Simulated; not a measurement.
Trend from Hf2+ to Rn2+: ionisation energy by Delta-SCF between NIST ground configurations, and size. Method: Dirac Kohn-Sham, PBE, spin-unpolarised, spherical densities, finite nucleus; open shells fill j = l - 1/2 first; Fermi nuclear charge, rms radius of each element as measured or else 0.836 A^(1/3) + 0.57 fm; computed with a radial shooting solver on a logarithmic mesh with Libxc functionals.

[
 {"species": "Hf2+", "configuration": "[Xe] 4f14 5d2", "configuration of the ion": "[Xe] 4f14 5d1", "IE (eV)": "22.057", "NIST (eV)": "22.55", "kind": "theory", "outermost": "5d3/2", "<r> outermost (bohr)": "2.09"},
 {"species": "Ta2+", "configuration": "[Xe] 4f14 5d3", "configuration of the ion": "[Xe] 4f14 5d2", "IE (eV)": "23.864", "NIST (eV)": "23", "kind": "theory", "outermost": "5d3/2", "<r> outermost (bohr)": "1.96"},
 {"species": "W2+", "configuration": "[Xe] 4f14 5d4", "configuration of the ion": "[Xe] 4f14 5d3", "IE (eV)": "25.645", "NIST (eV)": "26.0", "kind": "semi-emp.", "outermost": "5d3/2", "<r> outermost (bohr)": "1.86"},
 {"species": "Re2+", "configuration": "[Xe] 4f14 5d5", "configuration of the ion": "[Xe] 4f14 5d4", "IE (eV)": "26.426", "NIST (eV)": "27", "kind": "theory", "outermost": "5d5/2", "<r> outermost (bohr)": "1.82"},
 {"species": "Os2+", "configuration": "[Xe] 4f14 5d6", "configuration of the ion": "[Xe] 4f14 5d5", "IE (eV)": "28.125", "NIST (eV)": "25", "kind": "theory", "outermost": "5d5/2", "<r> outermost (bohr)": "1.73"},
 {"species": "Ir2+", "configuration": "[Xe] 4f14 5d7", "configuration of the ion": "[Xe] 4f14 5d6", "IE (eV)": "29.797", "NIST (eV)": "28", "kind": "theory", "outermost": "5d5/2", "<r> outermost (bohr)": "1.65"},
 {"species": "Pt2+", "configuration": "[Xe] 4f14 5d8", "configuration of the ion": "[Xe] 4f14 5d7", "IE (eV)": "31.449", "NIST (eV)": "29", "kind": "theory", "outermost": "5d5/2", "<r> outermost (bohr)": "1.58"},
 {"species": "Au2+", "configuration": "[Xe] 4f14 5d9", "configuration of the ion": "[Xe] 4f14 5d8", "IE (eV)": "33.083", "NIST (eV)": "30", "kind": "theory", "outermost": "5d5/2", "<r> outermost (bohr)": "1.52"},
 {"species": "Hg2+", "configuration": "[Xe] 4f14 5d10", "configuration of the ion": "[Xe] 4f14 5d9", "IE (eV)": "34.704", "NIST (eV)": "34.49", "kind": "exp.", "outermost": "5d5/2", "<r> outermost (bohr)": "1.47"},
 {"species": "Tl2+", "configuration": "[Xe] 4f14 5d10 6s1", "configuration of the ion": "[Xe] 4f14 5d10", "IE (eV)": "30.127", "NIST (eV)": "29.852", "kind": "exp.", "outermost": "6s1/2", "<r> outermost (bohr)": "2.28"},
 {"species": "Pb2+", "configuration": "[Hg]", "configuration of the ion": "[Xe] 4f14 5d10 6s1", "IE (eV)": "32.392", "NIST (eV)": "31.937", "kind": "exp.", "outermost": "6s1/2", "<r> outermost (bohr)": "2.18"},
 {"species": "Bi2+", "configuration": "[Hg] 6p1", "configuration of the ion": "[Hg]", "IE (eV)": "25.363", "NIST (eV)": "25.571", "kind": "exp.", "outermost": "6p1/2", "<r> outermost (bohr)": "2.44"},
 {"species": "Po2+", "configuration": "[Hg] 6p2", "configuration of the ion": "[Hg] 6p1", "IE (eV)": "27.576", "NIST (eV)": "27", "kind": "semi-emp.", "outermost": "6p1/2", "<r> outermost (bohr)": "2.32"},
 {"species": "At2+", "configuration": "[Hg] 6p3", "configuration of the ion": "[Hg] 6p2", "IE (eV)": "26.073", "NIST (eV)": "26.58", "kind": "semi-emp.", "outermost": "6p3/2", "<r> outermost (bohr)": "2.44"},
 {"species": "Rn2+", "configuration": "[Hg] 6p4", "configuration of the ion": "[Hg] 6p3", "IE (eV)": "28.114", "NIST (eV)": "29", "kind": "semi-emp.", "outermost": "6p3/2", "<r> outermost (bohr)": "2.33"}
]

Reference values: NIST Atomic Spectra Database (exp. = measured, semi-emp. = semi-empirical, theory = theoretical value adopted there). Spin polarisation and multiplet splitting are left out, so open shells lie too high by an amount that depends on their filling.

Beside tabulated values, note that spin-unpolarised runs miss the spin-polarisation part of the exchange energy of open shells.

Cost: 30 timed runs behind this took 0.16 to 0.25 s of wall time each (median 0.22 s), on one thread (processor not recorded).
